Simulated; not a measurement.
The gradient vanishes at this geometry of SiH(OH)3.

```xyz
8

Si    -0.1662     0.0000     0.3412
H     -0.2371     0.0000     1.8217
O      1.3872     0.0000    -0.2527
H      2.1086     0.0000     0.3924
O     -0.9300     1.3741    -0.1620
H     -0.6163     1.7700    -0.9893
O     -0.9300    -1.3741    -0.1620
H     -0.6163    -1.7700    -0.9893
```
Charge 0, spin multiplicity 1.

Task: A frequency calculation with PBE/def2-TZVP, restricted follows. What does it show?

Result: Saddle of order 2, 254i, 141i cm⁻¹. Vibrational wavenumbers (cm⁻¹): 254i, 141i, 205, 281, 322, 363, 707, 751, 751, 806, 862, 885, 928, 932, 2230, 3768, 3770, 3790. The lowest imaginary mode moves mainly H4, H6, H8. Stepping along it and relaxing lowers the energy by 2.03 kcal/mol: the bonds are kept, in a shape that is tetrahedral (that point against this one: another conformation, H–O–Si–O torsions 26/47/67/70/149/173° against 27/94/118°), and the point group is then C1 (minimum).
